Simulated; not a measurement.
Calculated with an electronic-structure code (gas phase, PBE0-D4/def2-TZVP geometries, no zero-point term in ΔE). CCSD(T)/CBS adds triple-zeta CCSD(T) − MP2 to the extrapolated MP2 energy (def2 sets, frozen cores). This one scheme is used for every species. DFT in def2-TZVPP. One conformer a species, not always the lowest.

Consider the cleavage of the B–B bond: `CBBO` + CH₃SH → `CSBO` + `BC`.

```csv
level,ΔE (kJ/mol)
r2SCAN-D4,-105.4
B97M-V,-102.3
ωB97X-V,-100.3
CCSD/CBS(def2),-100.5
```

(1) What does CCSD(T)/CBS give? (An estimate is asked.)

(2) What do rigid-rotor, harmonic-oscillator terms from PBE0-D4/def2-TZVP frequencies (298.15 K, 1 bar) make of the CCSD(T)/CBS value? (Best estimate.)

Largest T1 diagnostic among the species: 0.013.

## Answers

(1) Computed: -103.0 kJ/mol. The listed levels differ from it by -2.4, 0.7, 2.7, 2.5 kJ/mol.

(2) The program gave: ΔZPE = +1.5 kJ/mol, ΔH = -101.6 kJ/mol, ΔS = -2 J/(mol·K), ΔG = -100.9 kJ/mol. Modes under 50 cm⁻¹ make the entropy rough.

At CCSD(T), def2-SVP lies −4.8 kJ/mol from the extrapolated value and def2-TZVPP −0.2 kJ/mol. Leaving LDA and LC-ωPBE aside and taking each functional with its dispersion term where it has one, the values, not all of them listed here, spread over 7.1 kJ/mol, from PBE-QIDH to PBE-D4. LDA lies −4.9 kJ/mol from PBE without D4.

CCSD(T)/CBS has its own doubt, a few kJ/mol and more with outer-core shells, so smaller differences from it don't rank the levels.

Wall times of runs on species here (6 to 10 atoms): CCSD(T)/def2-SVP single point (4 runs), 0.2 to 2.8 s each; PBE-D4/def2-TZVPP single point (4 runs), 0.4 to 2.3 s each; B97M-V/def2-TZVPP single point (4 runs), 0.9 to 9 s each; PBE0-D4/def2-TZVP vibrational analysis (4 runs), 7.5 s to 1.7 min each. They ran on 2 to 4 threads of Arm Neoverse V2 or Intel Xeon 6975P-C (where recorded). Some hosts were shared, and the program was a development build.
